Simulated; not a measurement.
Species: Cd I. Configuration: [Kr] 4d10 5s2.

Method: Dirac Kohn-Sham, PBEsol, spin-unpolarised, spherical densities, point nucleus; computed with a radial shooting solver on a logarithmic mesh with Libxc functionals.

Energy parts (hartree):
part                        energy
total                  -5593.43078
kinetic                 5865.08109
electron-nucleus      -13573.97429
Hartree                 2267.50786
exchange-correlation    -152.04543

Orbitals (lengths in bohr, moments of r in powers of bohr; r(max) is where P^2 peaks):
| orbital | occ. | eigenvalue (hartree) | <r^2> | r(max) | small-component weight |
|---|---|---|---|---|---|
| 1s1/2 | 2 | -973.6763 | 0.001250 | 0.01968 | 3.10e-02 |
| 2s1/2 | 2 | -144.5238 | 0.02039 | 0.1114 | 6.50e-03 |
| 2p1/2 | 2 | -134.5630 | 0.01521 | 0.08598 | 6.52e-03 |
| 2p3/2 | 4 | -127.4960 | 0.01652 | 0.09033 | 6.25e-03 |
| 3s1/2 | 2 | -26.92882 | 0.1470 | 0.3242 | 1.85e-03 |
| 3p1/2 | 2 | -22.93728 | 0.1421 | 0.3105 | 1.79e-03 |
| 3p3/2 | 4 | -21.67518 | 0.1510 | 0.3206 | 1.72e-03 |
| 3d3/2 | 4 | -14.60580 | 0.1319 | 0.2640 | 1.60e-03 |
| 3d5/2 | 6 | -14.34923 | 0.1345 | 0.2669 | 1.58e-03 |
| 4s1/2 | 2 | -3.88592 | 0.8760 | 0.7952 | 4.79e-04 |
| 4p1/2 | 2 | -2.60541 | 1.011 | 0.8283 | 4.20e-04 |
| 4p3/2 | 4 | -2.39045 | 1.080 | 0.8534 | 3.97e-04 |
| 4d3/2 | 4 | -0.44650 | 1.997 | 0.9752 | 2.44e-04 |
| 4d5/2 | 6 | -0.42085 | 2.068 | 0.9862 | 2.37e-04 |
| 5s1/2 | 2 | -0.20949 | 9.612 | 2.329 | 4.56e-05 |

The highest occupied level is 5s1/2 at -5.700 eV. Summed over all electrons, <r^2> = 50.37 bohr^2, which gives a Langevin (diamagnetic) susceptibility term of -39.9 x 10^-6 cm^3/mol. For comparison, the ionisation energy in NIST's Atomic Spectra Database is 8.994 eV (measured). In exact Kohn-Sham theory the highest level is minus the ionisation energy, but local and semilocal functionals leave it too shallow, through self-interaction and a potential that decays too fast; potentials with the right tail come closer.

Cost: the run behind this took 0.1 s of wall time on one thread (processor not recorded).
